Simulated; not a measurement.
Results of a calculation; reference values are marked as such.
Species: the krypton ion Kr2+. Configuration: [Ar] 3d10 4s2 4p4 (the NIST ground configuration).

Code: a radial shooting solver on a logarithmic mesh with Libxc functionals. Model: Dirac Kohn-Sham, PBE, spin-unpolarised, spherical densities, finite nucleus; open shells are shared between the two j in proportion to 2j + 1; Fermi nuclear charge, rms radius 4.1884 fm.

Energy parts (hartree):
part                       energy
total                 -2789.00498
kinetic                2864.14184
electron-nucleus      -6708.07390
Hartree                1150.74352
exchange-correlation    -95.81644

Orbitals (lengths in bohr, moments of r in powers of bohr; <r^-3> diverges for s and p1/2; r(max) is where P^2 peaks):
orbital     occ.  eigenvalue (hartree)   <1/r>   r(max)      <r>  <r^-3>
1s1/2          2             -521.0739   36.77  0.02708  0.04149       -
2s1/2          2             -69.42643   8.228   0.1543   0.1832       -
2p1/2          2             -62.83187   8.197   0.1211   0.1573       -
2p3/2          4             -60.85345   7.912   0.1244   0.1613    1428
3s1/2          2             -10.63220   2.714   0.4671   0.5300       -
3p1/2          2              -8.30305   2.600   0.4574   0.5332       -
3p3/2          4              -8.01189   2.531   0.4661   0.5436   212.2
3d3/2          4              -3.95305   2.285   0.4096   0.5524   27.65
3d5/2          6              -3.90507   2.267   0.4122   0.5562   26.69
4s1/2          2              -1.69288  0.8895    1.316    1.501       -
4p1/2    1.33333              -1.15822  0.7681    1.467    1.717       -
4p3/2    2.66667              -1.12872  0.7524    1.494    1.748   21.61

The highest occupied level is 4p3/2 at -30.714 eV. The electron density at the nucleus is 4.942e+04 e/bohr^3. Summed over all electrons, <r^2> = 25.73 bohr^2, which gives a Langevin (diamagnetic) susceptibility term of -20.4 x 10^-6 cm^3/mol. The density falls to 0.001 e/bohr^3 at r = 3.48 bohr. For comparison, the ionisation energy in NIST's Atomic Spectra Database is 35.84 eV (measured). In exact Kohn-Sham theory the highest level is minus the ionisation energy, but local and semilocal functionals leave it too shallow, through self-interaction and a potential that decays too fast; potentials with the right tail come closer.

Beside tabulated values, note that spin-unpolarised runs miss the spin-polarisation part of the exchange energy of open shells.

Cost: the calculation behind this took 0.11 s of wall time on one thread (processor not recorded).
